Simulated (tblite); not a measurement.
`Clc1cccc2nn[nH]c12`. The geometry is computed with GFN2-xTB (gas phase).

```
atom  x, y, z in Å
Cl1   -0.9211    2.8743   -0.1430
C2    -0.1201    1.3393   -0.0541
C3     1.2510    1.2339    0.0136
C4     1.8811   -0.0169    0.0873
C5     1.1747   -1.1959    0.0959
C6    -0.2156   -1.1053    0.0261
N7    -1.1971   -2.0513    0.0125
N8    -2.3224   -1.4836   -0.0602
N9    -2.1752   -0.1538   -0.0991
C10   -0.8553    0.1603   -0.0482
H11    1.8505    2.1304    0.0107
H12    2.9588   -0.0401    0.1390
H13    1.6585   -2.1562    0.1548
H14   -2.9685    0.4644   -0.1576
```

Q: Give the dihedral angles H14–N9–C10–C2, Cl1–C2–C10–N9, C4–C5–C6–C10.

A: H14–N9–C10–C2 0° (synperiplanar); Cl1–C2–C10–N9 0° (synperiplanar); C4–C5–C6–C10 0° (synperiplanar). Dihedral signs follow IUPAC: positive where, seen along the central bond, the front bond turns clockwise onto the rear one.

Q: Which two atoms are farthest apart?

A: H12···H14, 5.96 Å; the next longest distance is 5.66 Å.

Q: Work out the bond lengths C2–C3, C2–C10, C4–C5, C5–C6 in Å.

A: For C2–C3 the difference vector is (1.3711, -0.1054, 0.0677) Å, of length 1.3768 Å. C2–C3 1.377; C2–C10 1.389; C4–C5 1.374; C5–C6 1.395 Å.

Q: How far apart are these pairs, which share no bond: Cl1···C3, Cl1···C4, Cl1···C6, C3···N8?

A: Cl1···C3 2.726 Å (2 bonds apart); Cl1···C4 4.033 Å (3 bonds apart); Cl1···C6 4.045 Å (3 bonds apart); C3···N8 4.490 Å (4 bonds apart).

Q: Where is the centre of mass (commonest isotopes), and what is the radius of gyration?

A: Mass 153.009 u; centre at (-0.464, 0.355, -0.036) Å; Rg = √(Σ m r²/M) = 2.157 Å. As Ia + Ib + Ic = 2 Σ m r², the three principal moments sum to 1424.0 u·Å².

Q: How far are the heavy atoms from their best plane (unweighted least squares)?

A: 0.001 Å rms; none is more than 0.001 Å off.

Q: What are the angles Cl1–C2–C3, C2–C3–H11, C6–N7–N8, N7–N8–N9, C10–N9–H14?

A: From the scalar product of the two bond vectors; for Cl1–C2–C3 it is -1.2661 Å² over 1.7337 × 1.3768 Å², cos θ = -0.5304. Cl1–C2–C3 122.0°; C2–C3–H11 119.3°; C6–N7–N8 109.3°; N7–N8–N9 110.5°; C10–N9–H14 128.7°.

Its GFN2-xTB frequencies are all real (lowest 142 cm⁻¹).

Wall time of the runs with 14 atoms in the input: GFN2-xTB geometry optimisation, 0.08 s; GFN2-xTB harmonic vibrations run, 0.42 s. They ran on one thread of Arm Neoverse V2. Each time covers all that its run computed. The hosts were shared, so the times are rough.
